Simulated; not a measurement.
A nudged elastic band was laid between two geometries of C2H8BN + CH5N (19 atoms, charge 0, multiplicity 1).

Level of theory: RKS B3LYP-D4/6-31G*.

* movable images: 5
* climbing image: yes
* spring: 5.0 eV/Å²
* optimiser: quadratic models (default)
* start path: through a guess of the saddle point
* force threshold: 0.05 eV/Å
* iteration limit: 60
* end points: relaxed

Initial state:

```xyz
19
Properties=species:S:1:pos:R:3
B -0.079 0.467 -0.015
N -0.258 0.877 1.323
H -1.163 1.099 1.717
H 0.511 1.075 1.949
C 1.387 0.221 -0.562
H 1.494 -0.827 -0.872
H 1.581 0.827 -1.459
H 2.183 0.439 0.163
C -1.350 0.220 -0.927
H -1.431 -0.856 -1.136
H -2.298 0.542 -0.477
H -1.255 0.717 -1.902
N -0.141 -2.498 1.208
H -0.837 -3.169 1.529
C 1.171 -2.831 1.765
H 1.499 -3.802 1.373
H 1.899 -2.083 1.430
H 1.223 -2.881 2.868
H -0.432 -1.584 1.551
```

Final state:

```xyz
19
Properties=species:S:1:pos:R:3
B 0.106 -0.883 -0.331
N -0.481 0.984 2.286
H -1.404 1.129 2.694
H 0.188 1.125 3.043
C 1.495 -0.195 -0.682
H 2.192 -0.903 -1.153
H 1.372 0.647 -1.372
H 1.999 0.195 0.212
C -1.241 -0.405 -1.013
H -2.124 -1.009 -0.763
H -1.446 0.629 -0.704
H -1.149 -0.384 -2.107
N 0.043 -1.925 0.619
H -0.854 -2.369 0.779
C 1.135 -2.548 1.350
H 1.269 -3.601 1.064
H 2.066 -2.021 1.134
H 0.971 -2.513 2.435
H -0.428 -0.002 2.033
```

(1) What changes between the two ends?

(2) What energy profile does the band end with?

(3) What is the geometry of the highest image?

(4) What are the harmonic wavenumbers there?

Answers

(1) Bonds broken: B1–N2, N13–H19. Bonds formed: B1–N13, N2–H19. C2H8BN + CH5N becomes C3H10BN + H3N.

(2) The forces met the threshold. The highest image is number 3 of 0 to 6, 71.5 kJ/mol above the first end and 73.8 kJ/mol above the last; the last end lies 2.3 kJ/mol below the first. A vibrational analysis at the climbing image gives one clearly imaginary mode, 1444i cm⁻¹: a first-order saddle point. The orbitals stay closed-shell, which can raise the energy where a bond breaks towards radicals; this wasn't checked here.

| image | path coordinate (Å) | energy (kJ/mol) | B1–N2 (Å) | N13–H19 (Å) | B1–N13 (Å) |
| --- | --- | --- | --- | --- | --- |
| 0 | 0.00 | 0.0 | 1.41 | 1.02 | 3.21 |
| 1 | 2.58 | 1.3 | 1.41 | 1.02 | 3.21 |
| 2 | 5.17 | 4.4 | 1.41 | 1.02 | 3.05 |
| 3 | 7.75 | 71.5 | 1.64 | 1.33 | 1.63 |
| 4 | 9.32 | 5.5 | 2.65 | 2.50 | 1.42 |
| 5 | 10.90 | 0.5 | 3.15 | 2.48 | 1.41 |
| 6 | 12.48 | -2.3 | 3.27 | 2.43 | 1.41 |

(3) 
```xyz
19
Properties=species:S:1:pos:R:3:forces:R:3
B -0.038 -0.339 0.295 0.00 0.01 0.00
N -0.518 0.388 1.680 0.00 0.00 0.00
H -1.435 0.829 1.678 0.00 0.00 0.00
H 0.151 1.009 2.131 0.00 0.00 0.00
C 1.427 0.148 -0.160 0.00 0.00 0.00
H 1.848 -0.497 -0.943 0.00 0.00 0.00
H 1.383 1.161 -0.582 0.00 0.00 0.00
H 2.166 0.178 0.655 0.00 0.00 0.00
C -1.199 -0.276 -0.820 0.00 0.00 0.00
H -2.180 -0.612 -0.448 0.00 0.00 0.00
H -1.340 0.744 -1.205 0.00 0.00 0.00
H -0.958 -0.906 -1.688 0.00 0.00 0.00
N -0.052 -1.788 1.050 0.00 -0.01 0.00
H -0.797 -2.391 0.706 0.00 0.00 0.00
C 1.173 -2.557 1.263 0.01 -0.01 0.00
H 0.982 -3.435 1.892 0.00 0.00 0.00
H 1.622 -2.896 0.320 0.00 0.00 0.00
H 1.912 -1.931 1.773 0.00 0.00 0.00
H -0.440 -0.874 1.931 -0.01 0.00 0.01
```

(4) 1444i, 81, 189, 196, 218, 239, 273, 282, 315, 390, 448, 549, 635, 701, 785, 796, 809, 821, 860, 907, 1042, 1077, 1080, 1116, 1171, 1211, 1375, 1376, 1410, 1485, 1507, 1512, 1520, 1522, 1532, 1541, 1598, 1676, 1815, 2996, 3009, 3029, 3055, 3063, 3075, 3080, 3086, 3126, 3496, 3504, 3592 cm⁻¹.

Time of the run: 4.5 min on 4 threads of Arm Neoverse V2, with other jobs on the host, peak memory 0.31 GiB.
